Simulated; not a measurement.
Input (CCSD(T)/def2-SVPD):

Input:
```yaml
crystal:
  periodic: [false, false, false]
  atoms:
    - {symbol: Li, position_ang: [-0.00000000, -0.00000000, -0.42399676]}
    - {symbol: H, position_ang: [0.00000000, 0.00000000, 1.27199027]}
basis:
  gaussian:
    orbitals: def2-SVPD
total_charge: -1
magnetization: {spin_polarized: true, initial_magnetization: 1}
correlation: {method: ccsd_t, electrons: outside_noble_gas}
output: {forces: true}
```

End of the output:

```
cycle   5  -0.92739349 eV  change   -1.7e-4 eV  update   4.6e-4
cycle   6  -0.92740279 eV  change   -9.3e-6 eV  update   1.7e-4
cycle   7  -0.92741264 eV  change   -9.8e-6 eV  update   5.1e-5
cycle   8  -0.92741390 eV  change   -1.3e-6 eV  update   1.8e-5
cycle   9  -0.92741248 eV  change    1.4e-6 eV  update   6.3e-6
cycle  10  -0.92741231 eV  change    1.7e-7 eV  update   2.3e-6
cycle  11  -0.92741234 eV  change   -2.5e-8 eV  update   6.9e-7
cycle  12  -0.92741230 eV  change    3.8e-8 eV  update   1.9e-7
perturbative correction -0.00591741 eV, -0.0002174608 hartree
the calculation of the forces begins
mean field evaluation 96: about -217.2716 eV, gradient 3.5e-3 eV
Total energy: -218.20507388 eV, -8.0188885604 hartree
Atom 0 at    -0.000000    -0.000000    -0.423997 Å, force    -0.000000     0.000000    -0.065435 eV/Å
Atom 1 at     0.000000     0.000000     1.271990 Å, force    -0.000000    -0.000000     0.065435 eV/Å
Dipole moment:     0.000000     0.000000     0.597223 e Å
```
